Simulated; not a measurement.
Bh II, 106 electrons, occupied as [Rn] 5f14 6d4 7s2 (the NIST ground configuration).

Method: Dirac Kohn-Sham, PBEsol, spin-unpolarised, spherical densities, point nucleus; open shells fill j = l - 1/2 first; computed with a radial shooting solver on a logarithmic mesh with Libxc functionals.

Energy parts (eV):
part                       energy
total                 -1139490.38
kinetic                1574515.59
electron-nucleus      -3108162.80
Hartree                 411366.07
exchange-correlation    -17209.24

Orbitals (lengths in bohr, moments of r in powers of bohr):
| orbital | occ. | eigenvalue (eV) | <r^2> | small-component weight |
|---|---|---|---|---|
| 1s1/2 | 2 | -170121.9 | 0.0001634 | 1.85e-01 |
| 2s1/2 | 2 | -33816.93 | 0.002347 | 4.51e-02 |
| 2p1/2 | 2 | -32718.82 | 0.001552 | 4.52e-02 |
| 2p3/2 | 4 | -24302.73 | 0.002705 | 3.52e-02 |
| 3s1/2 | 2 | -8937.431 | 0.01542 | 1.58e-02 |
| 3p1/2 | 2 | -8447.828 | 0.01363 | 1.57e-02 |
| 3p3/2 | 4 | -6433.350 | 0.01963 | 1.27e-02 |
| 3d3/2 | 4 | -5724.796 | 0.01444 | 1.26e-02 |
| 3d5/2 | 6 | -5362.728 | 0.01598 | 1.20e-02 |
| 4s1/2 | 2 | -2484.825 | 0.06969 | 6.04e-03 |
| 4p1/2 | 2 | -2256.941 | 0.06831 | 5.93e-03 |
| 4p3/2 | 4 | -1693.676 | 0.09302 | 4.78e-03 |
| 4d3/2 | 4 | -1354.150 | 0.08912 | 4.56e-03 |
| 4d5/2 | 6 | -1259.355 | 0.09631 | 4.31e-03 |
| 4f5/2 | 6 | -812.3828 | 0.08412 | 3.96e-03 |
| 4f7/2 | 8 | -785.0554 | 0.08732 | 3.86e-03 |
| 5s1/2 | 2 | -615.6706 | 0.2753 | 2.21e-03 |
| 5p1/2 | 2 | -518.3477 | 0.2897 | 2.10e-03 |
| 5p3/2 | 4 | -363.1944 | 0.3937 | 1.64e-03 |
| 5d3/2 | 4 | -225.8813 | 0.4571 | 1.40e-03 |
| 5d5/2 | 6 | -203.5264 | 0.4965 | 1.31e-03 |
| 6s1/2 | 2 | -106.0788 | 1.236 | 5.93e-04 |
| 6p1/2 | 2 | -74.2829 | 1.473 | 4.97e-04 |
| 6p3/2 | 4 | -46.4502 | 2.208 | 3.32e-04 |
| 5f5/2 | 6 | -46.2959 | 0.7983 | 8.55e-04 |
| 5f7/2 | 8 | -42.2145 | 0.8438 | 8.17e-04 |
| 7s1/2 | 2 | -14.7622 | 8.183 | 8.63e-05 |
| 6d3/2 | 4 | -13.5946 | 4.622 | 1.59e-04 |
| 6d5/2 | 0 | -11.7871 | 5.358 | 1.36e-04 |
| 7p1/2 | 0 | -8.8630 | 12.37 | 5.55e-05 |
| 7p3/2 | 0 | -6.3466 | 18.98 | 3.65e-05 |

The highest occupied level is 6d3/2 at -13.595 eV. For comparison, the ionisation energy in NIST's Atomic Spectra Database is 17.5 eV (semi-empirical). In exact Kohn-Sham theory the highest level is minus the ionisation energy, but local and semilocal functionals leave it too shallow, through self-interaction and a potential that decays too fast; potentials with the right tail come closer. Summed over all electrons, <r^2> = 71.26 bohr^2, which gives a Langevin (diamagnetic) susceptibility term of -56.4 x 10^-6 cm^3/mol.

Beside tabulated values, note that spin-unpolarised runs miss the spin-polarisation part of the exchange energy of open shells.

The calculation behind this took 0.24 s of wall time on one thread (processor not recorded).
